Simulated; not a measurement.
Born–Oppenheimer molecular dynamics of C2H6OSSi (11 atoms, charge 0, multiplicity 1). It starts at the highest image of a converged band. Of that band: Neighbouring images differ by up to 2.1 eV, so the band resolves the path poorly. A vibrational analysis at the climbing image gives one clearly imaginary mode, 1062i cm⁻¹: a first-order saddle point.

All numbers below come from an electronic-structure code, RKS B3LYP/def2-SVP.

```yaml
ensemble: NVE (velocity Verlet)
time_step: 0.5 fs
steps_asked: 200
starting_velocities_drawn_for: 300 K
seed: 6103
```

Frames 2.5 fs apart, positions in Å, forces in eV/Å.

Velocities at 50.0 fs (Å/ps):

```
C 3.97 6.15 6.64
C -5.53 16.53 3.62
O 7.50 -2.09 10.01
Si -2.00 -9.39 -12.34
S -2.31 -0.34 1.70
H 5.77 13.60 15.84
H 21.25 5.62 -21.84
H -6.27 10.75 9.78
H 38.76 55.19 21.61
H -8.78 -43.90 -10.65
H -21.97 -5.68 -6.25
```

```xyz
11
Properties=species:S:1:pos:R:3:forces:R:3 time_fs=50.0 energy_less_start_eV=-0.901 T=1075
C 0.629 0.215 2.154 0.12 0.46 0.21
C 0.193 0.847 1.035 -0.98 -0.30 0.45
O 0.928 1.480 0.091 0.30 0.00 0.66
Si -0.969 -1.448 -1.100 0.18 0.13 -0.15
S -0.084 -0.068 -2.574 0.42 -0.41 0.11
H -0.120 -0.347 2.761 0.47 0.70 -0.21
H 1.661 0.336 2.576 -0.62 -0.51 -0.72
H 0.706 1.097 -0.780 -0.10 0.31 -0.01
H -0.933 0.965 0.954 0.81 -0.48 -0.37
H 0.459 -1.844 -0.655 -0.27 0.13 -0.21
H -1.123 0.473 -3.248 -0.33 -0.04 0.24
11
Properties=species:S:1:pos:R:3:forces:R:3 time_fs=52.5 energy_less_start_eV=-0.847 T=1029
C 0.639 0.232 2.170 -0.19 1.15 -1.25
C 0.179 0.886 1.047 2.30 -1.28 2.02
O 0.947 1.475 0.117 0.63 0.26 0.11
Si -0.974 -1.471 -1.131 0.06 0.01 -0.05
S -0.090 -0.070 -2.569 -0.21 -0.06 -0.36
H -0.093 -0.293 2.797 0.15 0.42 0.17
H 1.694 0.334 2.502 -0.42 -0.58 -0.43
H 0.688 1.134 -0.757 -0.09 0.32 -0.13
H -0.844 1.091 0.995 -2.39 -0.13 -0.52
H 0.429 -1.948 -0.688 -0.21 0.23 -0.22
H -1.180 0.454 -3.251 0.39 -0.33 0.66
11
Properties=species:S:1:pos:R:3:forces:R:3 time_fs=55.0 energy_less_start_eV=-0.967 T=1131
C 0.648 0.255 2.180 -0.84 1.40 -2.11
C 0.175 0.920 1.068 0.88 -0.96 2.07
O 0.969 1.471 0.143 0.65 0.24 -0.38
Si -0.978 -1.494 -1.162 -0.21 -0.04 -0.01
S -0.096 -0.071 -2.566 -0.21 -0.05 -0.38
H -0.058 -0.215 2.843 -0.28 0.04 0.61
H 1.706 0.297 2.402 0.44 -0.51 -0.04
H 0.664 1.189 -0.741 -0.01 0.34 0.03
H -0.868 1.205 1.006 -0.86 -0.45 -0.24
H 0.388 -2.040 -0.734 0.03 0.24 -0.14
H -1.217 0.417 -3.218 0.42 -0.24 0.61
11
Properties=species:S:1:pos:R:3:forces:R:3 time_fs=57.5 energy_less_start_eV=-1.040 T=1194
C 0.653 0.284 2.180 -0.70 0.57 -0.87
C 0.175 0.950 1.099 -1.48 0.31 0.80
O 0.993 1.468 0.168 0.30 0.12 -0.55
Si -0.984 -1.518 -1.193 -0.45 -0.05 -0.01
S -0.102 -0.072 -2.563 0.43 -0.31 -0.01
H -0.035 -0.132 2.921 0.14 0.20 0.14
H 1.736 0.230 2.299 0.03 -0.39 0.03
H 0.639 1.264 -0.722 0.07 0.28 0.22
H -0.943 1.291 1.004 1.62 -1.04 0.16
H 0.348 -2.117 -0.788 0.28 0.17 -0.04
H -1.233 0.368 -3.150 -0.24 0.14 0.14
11
Properties=species:S:1:pos:R:3:forces:R:3 time_fs=60.0 energy_less_start_eV=-1.079 T=1228
C 0.655 0.316 2.177 0.31 -0.71 0.99
C 0.168 0.981 1.134 -1.23 1.03 -0.73
O 1.018 1.465 0.192 -0.13 0.02 -0.36
Si -0.990 -1.541 -1.225 -0.45 -0.09 0.02
S -0.107 -0.074 -2.560 0.82 -0.47 0.22
H -0.003 -0.036 3.006 0.56 0.30 -0.53
H 1.766 0.141 2.197 -1.05 -0.01 0.14
H 0.618 1.356 -0.691 0.07 0.16 0.13
H -0.933 1.319 1.010 1.45 -0.77 0.31
H 0.324 -2.184 -0.845 0.35 0.13 0.01
H -1.262 0.326 -3.073 -0.70 0.41 -0.19
11
Properties=species:S:1:pos:R:3:forces:R:3 time_fs=62.5 energy_less_start_eV=-1.067 T=1217
C 0.658 0.344 2.177 0.75 -1.26 1.50
C 0.157 1.016 1.165 1.94 0.52 -1.30
O 1.043 1.462 0.213 -0.62 -0.06 -0.25
Si -0.997 -1.565 -1.256 -0.20 -0.22 0.12
S -0.111 -0.077 -2.557 0.02 -0.23 -0.04
H 0.058 0.074 3.063 0.24 -0.03 -0.36
H 1.739 0.051 2.104 -0.89 0.32 0.35
H 0.602 1.457 -0.653 0.11 0.09 0.01
H -0.851 1.306 1.032 -1.52 0.42 0.00
H 0.319 -2.243 -0.901 0.19 0.16 0.00
H -1.327 0.307 -3.006 -0.01 0.28 -0.03
11
Properties=species:S:1:pos:R:3:forces:R:3 time_fs=65.0 energy_less_start_eV=-0.917 T=1088
C 0.665 0.367 2.185 0.09 -0.89 1.01
C 0.154 1.054 1.190 2.71 0.26 -1.34
O 1.066 1.459 0.234 -1.19 0.00 -0.49
Si -1.004 -1.589 -1.286 0.11 -0.37 0.22
S -0.116 -0.080 -2.554 -0.91 0.04 -0.25
H 0.133 0.183 3.101 -0.38 -0.41 0.37
H 1.665 -0.023 2.031 0.44 0.16 0.39
H 0.593 1.563 -0.613 0.28 -0.01 0.11
H -0.848 1.315 1.056 -1.94 0.87 -0.08
H 0.325 -2.292 -0.958 -0.04 0.23 -0.03
H -1.392 0.305 -2.940 0.83 0.12 0.10
11
Properties=species:S:1:pos:R:3:forces:R:3 time_fs=67.5 energy_less_start_eV=-0.798 T=987
C 0.672 0.385 2.198 -0.54 -0.62 1.01
C 0.163 1.094 1.209 -0.39 0.72 -1.23
O 1.084 1.456 0.253 -1.43 0.20 -0.73
Si -1.011 -1.614 -1.317 0.30 -0.45 0.26
S -0.121 -0.084 -2.551 -0.98 0.07 -0.18
H 0.188 0.269 3.157 -0.37 -0.48 0.17
H 1.612 -0.087 1.982 0.91 0.08 0.40
H 0.600 1.669 -0.567 0.34 -0.12 0.06
H -0.940 1.369 1.076 1.50 0.20 0.29
H 0.329 -2.327 -1.016 -0.17 0.24 -0.03
H -1.411 0.311 -2.870 0.83 0.18 -0.02
11
Properties=species:S:1:pos:R:3:forces:R:3 time_fs=70.0 energy_less_start_eV=-0.682 T=887
C 0.676 0.400 2.216 -0.34 -0.68 0.79
C 0.172 1.137 1.222 -0.71 0.15 -0.10
O 1.096 1.454 0.269 -1.25 0.38 -0.83
Si -1.018 -1.640 -1.347 0.29 -0.41 0.24
S -0.129 -0.087 -2.549 -0.18 -0.17 0.06
H 0.222 0.327 3.220 -0.09 -0.45 -0.60
H 1.607 -0.142 1.957 -0.03 0.63 0.66
H 0.626 1.769 -0.518 0.22 -0.14 -0.20
H -0.958 1.439 1.112 2.21 0.07 0.25
H 0.324 -2.349 -1.076 -0.12 0.15 0.00
H -1.385 0.329 -2.801 -0.01 0.46 -0.27
11
Properties=species:S:1:pos:R:3:forces:R:3 time_fs=72.5 energy_less_start_eV=-0.744 T=940
C 0.679 0.412 2.237 -0.41 -0.19 -0.20
C 0.178 1.180 1.234 1.77 -1.27 1.35
O 1.104 1.454 0.282 -0.96 0.54 -1.08
Si -1.024 -1.667 -1.376 0.10 -0.25 0.18
S -0.136 -0.090 -2.546 0.45 -0.38 0.19
H 0.249 0.358 3.251 -0.19 -0.43 -0.56
H 1.603 -0.162 1.971 -0.35 0.82 0.67
H 0.666 1.859 -0.480 0.15 -0.18 -0.19
H -0.857 1.516 1.162 0.01 0.66 -0.02
H 0.313 -2.362 -1.136 0.07 0.01 0.02
H -1.359 0.373 -2.748 -0.64 0.65 -0.38
11
Properties=species:S:1:pos:R:3:forces:R:3 time_fs=75.0 energy_less_start_eV=-0.787 T=977
C 0.680 0.423 2.258 -1.02 0.69 -1.03
C 0.193 1.217 1.253 3.66 -2.29 1.95
O 1.109 1.455 0.291 -0.55 0.63 -1.32
Si -1.030 -1.694 -1.405 -0.09 -0.07 0.12
S -0.143 -0.094 -2.543 -0.17 -0.09 0.09
H 0.264 0.363 3.253 -0.58 -0.35 0.15
H 1.584 -0.137 2.023 0.40 0.26 0.27
H 0.715 1.939 -0.453 0.06 -0.29 0.03
H -0.758 1.634 1.212 -1.95 1.30 -0.06
H 0.306 -2.374 -1.195 0.24 -0.10 0.02
H -1.365 0.454 -2.716 0.00 0.30 -0.23
11
Properties=species:S:1:pos:R:3:forces:R:3 time_fs=77.5 energy_less_start_eV=-0.943 T=1110
C 0.675 0.437 2.274 -1.20 0.74 -0.44
C 0.223 1.244 1.282 0.36 -0.16 1.27
O 1.111 1.459 0.295 0.08 0.38 -1.13
Si -1.036 -1.722 -1.433 -0.11 0.02 0.09
S -0.151 -0.098 -2.540 -0.88 0.35 -0.01
H 0.245 0.348 3.260 -0.64 -0.18 0.15
H 1.587 -0.096 2.091 0.83 -0.19 -0.06
H 0.767 2.003 -0.425 -0.20 -0.19 0.03
H -0.746 1.816 1.259 0.80 -0.45 0.17
H 0.312 -2.391 -1.253 0.21 -0.08 -0.02
H -1.370 0.552 -2.698 0.77 -0.26 -0.06
```

Of the whole run (100 fs, mean temperature of the second half 1062 K): The conserved energy stayed within 0.14 meV per atom of its start (net change 0.012 meV per atom), so the integration is sound. The system heated up, since it started high on the potential surface and ran downhill. A run of 0.1 ps of so small a system gives no equilibrium averages. The orbitals stay closed-shell, which can raise the energy where a bond breaks towards radicals; this wasn't checked here.

The run took 7.8 min on 2 threads of Arm Neoverse V2, on a shared host, peak memory 0.24 GiB.
